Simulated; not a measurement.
Species: Am3+. Configuration: [Rn] 5f6 (the NIST ground configuration). Calculated with a radial shooting solver on a logarithmic mesh with Libxc functionals: scalar-relativistic Kohn-Sham, SCAN, spin-polarised, spherical densities, finite nucleus; open shells are filled with parallel spins first (spin-orbit coupling, left out, can overturn this in heavy ions); meta-GGA in the generalised Kohn-Sham scheme; Fermi nuclear charge, rms radius 5.9048 fm.

Unscreened Slater integrals over Kohn-Sham orbitals (hartree). They are taken over the spin-up orbitals.

integral      value
F0(5f,5f)   0.73922
F2(5f,5f)   0.36692
F4(5f,5f)   0.23890
F6(5f,5f)   0.17508
F0(5f,6p)   0.59967
F2(5f,6p)   0.27092
G2(5f,6p)   0.18349
G4(5f,6p)   0.13505
F0(5f,6s)   0.68538
G3(5f,6s)   0.22102
F0(5f,5d)   0.86819
F2(5f,5d)   0.40928
F4(5f,5d)   0.26277
G1(5f,5d)   0.48312
G3(5f,5d)   0.29843
G5(5f,5d)   0.21294
F0(6p,6p)   0.53565
F2(6p,6p)   0.29500
F0(6p,6s)   0.58352
G1(6p,6s)   0.36467
F0(6p,5d)   0.65256
F2(6p,5d)   0.21632
G1(6p,5d)  0.062082
G3(6p,5d)  0.059569
F0(6s,6s)   0.65466
F0(6s,5d)   0.77100
G2(6s,5d)   0.13102
F0(5d,5d)    1.0939
F2(5d,5d)   0.58012
F4(5d,5d)   0.39577

Derived for the open shells (J is the average intra-shell exchange parameter used in DFT+U). 5f: F4/F2 = 0.651, F6/F2 = 0.477, J = (286 F2 + 195 F4 + 250 F6)/6435 = 0.03035 hartree.

Run time: the calculation behind this took 0.34 s of wall time on one thread (processor not recorded).
